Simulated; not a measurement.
Problem. Coherent X-ray form factor from a spherical all-electron density. Calculated with a radial shooting solver on a logarithmic mesh with Libxc functionals: scalar-relativistic Kohn-Sham, SCAN, spin-polarised, spherical densities, finite nucleus; meta-GGA in the generalised Kohn-Sham scheme; Fermi nuclear charge, rms radius of each element as measured or else 0.836 A^(1/3) + 0.57 fm.

| sin(theta)/lambda (1/angstrom) | f0 (electrons) |
|---|---|
| 0.05 | 95.189 |
| 0.1 | 92.874 |
| 0.15 | 89.371 |
| 0.2 | 85.099 |
| 0.25 | 80.482 |
| 0.3 | 75.861 |
| 0.4 | 67.408 |
| 0.5 | 60.406 |
| 0.6 | 54.674 |
| 0.8 | 45.790 |
| 1 | 39.172 |
| 1.25 | 32.890 |
| 1.5 | 27.873 |
| 2 | 20.255 |

The species is in the configuration that NIST lists as its ground one. Which atom or ion scatters so?

Solution. The fermium ion Fm4+, [Rn] 5f10. Extrapolating in s^2 from the first two rows gives f0(0) = 96.0, near the electron count 96; among species with that count, the fall with angle is slower the higher Z, and the table is that of Z = 100; from so few rows the species is fixed only to a neighbour or two.

The calculation behind this took 0.33 s of wall time on one thread of Arm Neoverse V2. The host was shared with other jobs, which can slow a run.
